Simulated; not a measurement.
Reactions of C$_{4}$H$_{7}$N (`C#CCCN`).

Isolated molecules relaxed with PBE0-D4/def2-TZVP; ΔE leaves out vibrations. CBS: MP2 limit from def2 TZ/QZ plus the TZ coupled-cluster correction, frozen cores. This one scheme is used for every species. DFT in def2-TZVPP. For Se outer-core shells are correlated without core-valence functions, which leaves a few kJ/mol of doubt a bond. Scalar relativity is left out up to krypton. One conformer a species, not always the lowest.

| reaction | B2PLYP (eV) | CCSD/CBS(def2) (eV) | r2SCAN-D4 (eV) | HF/CBS(def2) (eV) |
| --- | --- | --- | --- | --- |
| `C#CCCN` → `C=CC(=C)N` | -0.94 | -0.85 | -1.12 | -0.84 |
| `C#CCCN` → `CCC1=NC1` | -0.02 | 0.05 | -0.19 | 0.11 |
| `C#CCCN` + H₂ → `C#CCC` + NH₃ | -1.02 | -1.02 | -0.97 | -1.11 |
| `C#CCCN` → `CC=C=CN` | -0.24 | -0.11 | -0.42 | -0.10 |
| `C#CCCN` + H₂Se → `C#CC[SeH]` + CH₃NH₂ | 0.19 | 0.25 | 0.23 | 0.27 |
| `C#CCCN` → `CC1(C)C=N1` | 0.08 | 0.11 | -0.11 | 0.28 |
| `C#CCCN` + H₂S → `C#CCCS` + NH₃ | -0.24 | -0.25 | -0.27 | -0.12 |
| `C#CCCN` + `BS` → `BSC#C` + `CCN` | 0.68 | 0.79 | 0.44 | 1.31 |
| `C#CCCN` + CH₃SH → `CSCN` + `C#CC` | -0.09 | -0.04 | -0.15 | 0.03 |

Give the CCSD(T)/CBS values in the same order. (Best estimate.)

Computed: -0.90, 0.01, -0.99, -0.14, 0.23, 0.06, -0.28, 0.65, -0.07 eV.

Largest T1 diagnostic: 0.015, for `BS`.

Wall-clock times of runs on species here (2 to 12 atoms): PBE0-D4/def2-TZVPP single point (19 runs), 0.05 to 4 s each; PBE0-D4/def2-TZVP vibrational analysis (17 runs), 0.15 s to 3.2 min each. They ran on 2 to 4 threads of various AMD EPYC, Arm Neoverse and Intel Xeon processors (where recorded). Some hosts were shared, and the program was a development build.
